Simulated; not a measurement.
Values are calculated unless marked as measured or tabulated.
All-electron atom: Pa in [Rn] 5f2 6d1 7s2 (the NIST ground configuration). Level of theory: Dirac Kohn-Sham, OLYP, spin-unpolarised, spherical densities, finite nucleus; open shells fill j = l - 1/2 first; Fermi nuclear charge, rms radius 5.6995 fm (a radial shooting solver on a logarithmic mesh with Libxc functionals).

Normalised radial functions P(r) = r R(r) (large component), r in bohr:

r,5d5/2,6d3/2,5f7/2
0.001702,0.0001,0.0001,0.0000
0.002343,0.0002,0.0001,0.0000
0.003227,0.0004,0.0002,0.0000
0.004444,0.0010,0.0005,0.0000
0.00612,0.0023,0.0010,0.0000
0.008428,0.0055,0.0022,0.0000
0.0117,0.0131,0.0047,0.0002
0.01611,0.0292,0.0098,0.0005
0.02219,0.0623,0.0197,0.0015
0.03056,0.1243,0.0374,0.0046
0.04208,0.2256,0.0650,0.0129
0.05795,0.3579,0.0989,0.0334
0.0798,0.4622,0.1219,0.0783
0.1108,0.4081,0.0990,0.1632
0.1526,0.0784,0.0046,0.2802
0.2101,-0.4246,-0.1246,0.3806
0.2893,-0.6701,-0.1674,0.3629
0.3984,-0.2539,-0.0290,0.1416
0.5487,0.6135,0.1964,-0.2487
0.7617,1.1927,0.2605,-0.6408
1.049,1.0354,0.0330,-0.8207
1.445,0.5267,-0.3258,-0.7631
1.989,0.1578,-0.5681,-0.5654
2.74,0.0253,-0.5848,-0.3452
3.773,0.0019,-0.4539,-0.1834
5.237,0.0000,-0.2682,-0.0820
7.212,0.0000,-0.1249,-0.0318
9.932,0.0000,-0.0448,-0.0105
13.68,0.0000,-0.0097,-0.0023

5d5/2: eigenvalue -89.667 eV, 2 radial nodes at r = 0.161, 0.440 bohr, <r> = 0.919 bohr, 90 % of the charge inside 1.34 bohr. 6d3/2: eigenvalue -2.305 eV, 3 radial nodes at r = 0.154, 0.415, 1.08 bohr, <r> = 3.24 bohr, 90 % of the charge inside 5.14 bohr. 5f7/2 (empty): eigenvalue -1.754 eV, 1 radial node at r = 0.452 bohr, <r> = 1.64 bohr, 90 % of the charge inside 2.74 bohr.

Run time: the run behind this took 0.22 s of wall time on one thread of Arm Neoverse V2. The host was shared, so the time is rough.
